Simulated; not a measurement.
Relaxation of Ge2H10Si2 (intended: SMILES [GeH3][SiH2][SiH2][GeH3]; torsions set: Ge1-Si2-Si3-Ge4 = 60 deg, H5-Ge1-Si2-Si3 = -60 deg, Si2-Si3-Ge4-H12 = 180 deg). Method: PBE0/def2-TZVP, restricted.

Input:
```yaml
crystal:
  periodic: [false, false, false]
  atoms:
    - { symbol: Ge, position_ang: [0.2798, -2.2178, -0.5757] }
    - { symbol: Si, position_ang: [-0.5317, -0.2361, -1.448] }
    - { symbol: Si, position_ang: [-1.0362, 1.1437, 0.2313] }
    - { symbol: Ge, position_ang: [0.8731, 1.5505, 1.4704] }
    - { symbol: H, position_ang: [1.5501, -1.9312, 0.2647] }
    - { symbol: H, position_ang: [-0.8063, -2.8616, 0.3233] }
    - { symbol: H, position_ang: [0.6271, -3.183, -1.7375] }
    - { symbol: H, position_ang: [-1.7377, -0.5038, -2.245] }
    - { symbol: H, position_ang: [0.4978, 0.3828, -2.2958] }
    - { symbol: H, position_ang: [-2.0519, 0.5168, 1.0898] }
    - { symbol: H, position_ang: [-1.5538, 2.4091, -0.3093] }
    - { symbol: H, position_ang: [0.5292, 2.5087, 2.639] }
    - { symbol: H, position_ang: [1.4194, 0.2135, 2.0329] }
    - { symbol: H, position_ang: [1.9411, 2.2087, 0.5601] }
basis:
  gaussian: { orbitals: def2-TZVP }
hamiltonian:
  xc: pbe0
magnetization:
  spin_polarized: false
relax:
  f_tol: 0.004
  max_steps: 150
  escape_saddle: false
```

Output:

```
[...]
relax step   2: F+E_penalty+E_count = -128934.06106348 eV  Δ(F+E_penalty+E_count) = -1.617e-1 eV  max|allowed force component| = 2.608e-1 eV/Å  Δτ_max = 0.1837 Å  (27 SCF iters, accepted)
these checks for a lower state are left out or cut short: starts, cluster_reference, orbital_swaps, neighbouring_geometries, increment
integrals: 0.23 GiB planned
1778 factors; their error is unknown
mean field: 1.94 GiB planned
mean field -128934.07830775 eV, -4738.2399831526 hartree, gradient 8.6e-5 eV, S^2 0.000000; 0 other end points of the search recorded, 0 dependent functions left out
the calculation of the forces begins
reference -128934.07835145 eV, -4738.2399847587 hartree; 51, 51 occupied and 179, 179 virtual orbitals, 1778 factors
relax step   3: F+E_penalty+E_count = -128934.07830775 eV  Δ(F+E_penalty+E_count) = -1.724e-2 eV  max|allowed force component| = 6.244e-2 eV/Å  Δτ_max = 0.0419 Å  (26 SCF iters, accepted)
these checks for a lower state are left out or cut short: starts, cluster_reference, orbital_swaps, neighbouring_geometries, increment
integrals: 0.23 GiB planned
1778 factors; their error is unknown
mean field: 1.94 GiB planned
mean field evaluation 32: about -128934.0800 eV, gradient 3.6e-5 eV
mean field -128934.07997938 eV, -4738.2400445840 hartree, gradient 8.6e-5 eV, S^2 0.000000; 0 other end points of the search recorded, 0 dependent functions left out
the calculation of the forces begins
reference -128934.08002309 eV, -4738.2400461901 hartree; 51, 51 occupied and 179, 179 virtual orbitals, 1778 factors
relax step   4: F+E_penalty+E_count = -128934.07997938 eV  Δ(F+E_penalty+E_count) = -1.672e-3 eV  max|allowed force component| = 1.720e-2 eV/Å  Δτ_max = 0.0132 Å  (25 SCF iters, accepted)
these checks for a lower state are left out or cut short: starts, cluster_reference, orbital_swaps, neighbouring_geometries, increment
integrals: 0.23 GiB planned
1778 factors; their error is unknown
mean field: 1.94 GiB planned
mean field -128934.08056906 eV, -4738.2400662544 hartree, gradient 8.9e-5 eV, S^2 0.000000; 0 other end points of the search recorded, 0 dependent functions left out
the calculation of the forces begins
reference -128934.08061285 eV, -4738.2400678636 hartree; 51, 51 occupied and 179, 179 virtual orbitals, 1778 factors
relax step   5: F+E_penalty+E_count = -128934.08056906 eV  Δ(F+E_penalty+E_count) = -5.897e-4 eV  max|allowed force component| = 1.851e-2 eV/Å  Δτ_max = 0.0468 Å  (25 SCF iters, accepted)
these checks for a lower state are left out or cut short: starts, cluster_reference, orbital_swaps, neighbouring_geometries, increment
integrals: 0.23 GiB planned
1778 factors; their error is unknown
mean field: 1.94 GiB planned
mean field -128934.08099131 eV, -4738.2400817715 hartree, gradient 8.8e-5 eV, S^2 0.000000; 0 other end points of the search recorded, 0 dependent functions left out
the calculation of the forces begins
reference -128934.08103514 eV, -4738.2400833824 hartree; 51, 51 occupied and 179, 179 virtual orbitals, 1778 factors
relax step   6: F+E_penalty+E_count = -128934.08099131 eV  Δ(F+E_penalty+E_count) = -4.222e-4 eV  max|allowed force component| = 6.081e-3 eV/Å  Δτ_max = 0.0169 Å  (25 SCF iters, accepted)
these checks for a lower state are left out or cut short: starts, cluster_reference, orbital_swaps, neighbouring_geometries, increment
integrals: 0.23 GiB planned
1778 factors; their error is unknown
mean field: 1.94 GiB planned
mean field -128934.08127371 eV, -4738.2400921497 hartree, gradient 4.7e-6 eV, S^2 0.000000; 0 other end points of the search recorded, 0 dependent functions left out
the calculation of the forces begins
reference -128934.08131764 eV, -4738.2400937642 hartree; 51, 51 occupied and 179, 179 virtual orbitals, 1778 factors
relax step   7: F+E_penalty+E_count = -128934.08127371 eV  Δ(F+E_penalty+E_count) = -2.824e-4 eV  max|allowed force component| = 1.058e-2 eV/Å  Δτ_max = 0.0392 Å  (28 SCF iters, accepted)
these checks for a lower state are left out or cut short: starts, cluster_reference, orbital_swaps, neighbouring_geometries, increment
integrals: 0.23 GiB planned
1778 factors; their error is unknown
mean field: 1.94 GiB planned
mean field -128934.08129458 eV, -4738.2400929167 hartree, gradient 1.2e-5 eV, S^2 0.000000; 0 other end points of the search recorded, 0 dependent functions left out
the calculation of the forces begins
reference -128934.08133854 eV, -4738.2400945320 hartree; 51, 51 occupied and 179, 179 virtual orbitals, 1778 factors
relax step   8: F+E_penalty+E_count = -128934.08129458 eV  Δ(F+E_penalty+E_count) = -2.087e-5 eV  max|allowed force component| = 9.105e-3 eV/Å  Δτ_max = 0.0090 Å  (23 SCF iters, accepted)
these checks for a lower state are left out or cut short: starts, cluster_reference, orbital_swaps, neighbouring_geometries, increment
integrals: 0.23 GiB planned
1778 factors; their error is unknown
mean field: 1.94 GiB planned
mean field -128934.08133506 eV, -4738.2400944040 hartree, gradient 1.4e-5 eV, S^2 0.000000; 0 other end points of the search recorded, 0 dependent functions left out
the calculation of the forces begins
reference -128934.08137901 eV, -4738.2400960195 hartree; 51, 51 occupied and 179, 179 virtual orbitals, 1778 factors
relax step   9: F+E_penalty+E_count = -128934.08133506 eV  Δ(F+E_penalty+E_count) = -4.047e-5 eV  max|allowed force component| = 2.921e-3 eV/Å  Δτ_max = 0.0093 Å  (23 SCF iters, accepted)
these checks for a lower state are left out or cut short: starts, cluster_reference, orbital_swaps, neighbouring_geometries, increment
integrals: 0.23 GiB planned
1778 factors; their error is unknown
mean field: 1.93 GiB planned
mean field evaluation 64: about -128934.0811 eV, gradient 3.0e-1 eV
mean field -128934.08134438 eV, -4738.2400947466 hartree, gradient 1.4e-5 eV, S^2 0.000000; 0 other end points of the search recorded, 0 dependent functions left out
the calculation of the forces begins
reference -128934.08138833 eV, -4738.2400963619 hartree; 51, 51 occupied and 179, 179 virtual orbitals, 1778 factors
relax step  10: F+E_penalty+E_count = -128934.08134438 eV  Δ(F+E_penalty+E_count) = -9.322e-6 eV  max|allowed force component| = 3.275e-3 eV/Å  Δτ_max = 0.0080 Å  (22 SCF iters, accepted)
these checks for a lower state are left out or cut short: starts, cluster_reference, orbital_swaps, neighbouring_geometries, increment
integrals: 0.23 GiB planned
1778 factors; their error is unknown
mean field: 1.94 GiB planned
mean field -128934.08134808 eV, -4738.2400948826 hartree, gradient 1.5e-5 eV, S^2 0.000000; 0 other end points of the search recorded, 0 dependent functions left out
the calculation of the forces begins
reference -128934.08139203 eV, -4738.2400964978 hartree; 51, 51 occupied and 179, 179 virtual orbitals, 1778 factors
relax step  11: F+E_penalty+E_count = -128934.08134808 eV  Δ(F+E_penalty+E_count) = -3.702e-6 eV  max|allowed force component| = 1.666e-3 eV/Å  Δτ_max = 0.0079 Å  (22 SCF iters, accepted)
integrals: 0.23 GiB planned
1778 factors; their error is unknown
mean field: 1.94 GiB planned
mean field -128934.08134808 eV, -4738.2400948826 hartree, gradient 1.5e-5 eV, S^2 0.000000; 1 other end points of the search recorded, 0 dependent functions left out
the calculation of the forces begins
reference -128934.08139203 eV, -4738.2400964978 hartree; 51, 51 occupied and 179, 179 virtual orbitals, 1778 factors
Total energy: -128934.08139203 eV, -4738.2400964978 hartree
Atom 0 at     0.276769    -2.356210    -0.661202 Å, force     0.000045     0.000306     0.001450 eV/Å
Atom 1 at    -0.544523    -0.278043    -1.489142 Å, force    -0.001189     0.000807     0.000583 eV/Å
Atom 2 at    -1.044533     1.197745     0.256442 Å, force     0.000069    -0.000252    -0.001666 eV/Å
Atom 3 at     0.887569     1.682447     1.564423 Å, force     0.000672    -0.000848    -0.000659 eV/Å
Atom 4 at     1.571736    -2.140293     0.140396 Å, force     0.000016    -0.000893     0.000429 eV/Å
Atom 5 at    -0.760179    -3.012238     0.266403 Å, force     0.000550     0.000267    -0.000325 eV/Å
Atom 6 at     0.577376    -3.325828    -1.816818 Å, force    -0.000502     0.000281    -0.000336 eV/Å
Atom 7 at    -1.760599    -0.528369    -2.313132 Å, force    -0.000090     0.000642    -0.000642 eV/Å
Atom 8 at     0.490045     0.334737    -2.368913 Å, force     0.000948     0.000228     0.000210 eV/Å
Atom 9 at    -2.081685     0.586326     1.134118 Å, force     0.000140    -0.000775     0.000640 eV/Å
Atom 10 at    -1.594864     2.470287    -0.289667 Å, force    -0.000886    -0.000075    -0.000124 eV/Å
Atom 11 at     0.550544     2.671130     2.693513 Å, force    -0.000413     0.000501    -0.000188 eV/Å
Atom 12 at     1.444250     0.395365     2.196564 Å, force     0.000944     0.000142     0.000380 eV/Å
Atom 13 at     1.988095     2.303244     0.687215 Å, force    -0.000304    -0.000332     0.000247 eV/Å
Dipole moment:    -0.028422     0.016487    -0.022058 e Å
```

Vibrations at the relaxed geometry, end of the output:

```
Atom 6 at     0.577376    -3.325828    -1.816818 Å, force    -0.000502     0.000281    -0.000336 eV/Å
Atom 7 at    -1.760600    -0.528369    -2.313132 Å, force    -0.000089     0.000642    -0.000641 eV/Å
Atom 8 at     0.490045     0.334737    -2.368913 Å, force     0.000947     0.000228     0.000210 eV/Å
Atom 9 at    -2.081685     0.586326     1.134118 Å, force     0.000141    -0.000774     0.000639 eV/Å
Atom 10 at    -1.594864     2.470287    -0.289667 Å, force    -0.000887    -0.000074    -0.000125 eV/Å
Atom 11 at     0.550544     2.671130     2.693513 Å, force    -0.000413     0.000501    -0.000187 eV/Å
Atom 12 at     1.444251     0.395365     2.196564 Å, force     0.000944     0.000142     0.000380 eV/Å
Atom 13 at     1.988095     2.303244     0.687215 Å, force    -0.000304    -0.000332     0.000247 eV/Å
Dipole moment:    -0.028422     0.016486    -0.022058 e Å
Vibrations: 22.87 57.58 71.46 91.91 111.14 307.74 314.54 346.88 356.09 420.17 422.61 458.04 493.58 531.79 635.76 670.00 686.12 741.67 803.39 806.27 882.08 882.54 882.82 883.47 909.20 928.22 2141.40 2143.14 2148.30 2150.10 2151.00 2152.72 2197.81 2203.63 2209.82 2215.08 cm⁻¹, zero-point energy 2.196438 eV
```

Outcome: the intended bonds are there; minimum. Another start of this set ends 0.18 kcal/mol lower at this level (same bonds; that end against this one: another conformation, Ge–Si–Si–Ge torsions 180° against 61°; C2h). Bonds are judged by distance (1.2 times the sum of covalent radii, 1.32 for bridging hydrogen, 1.5 where pieces are held stiffly; atoms across a flat four-ring of two O, N, S or halogen bridges, and doubly bridged s-block atoms, are not joined).
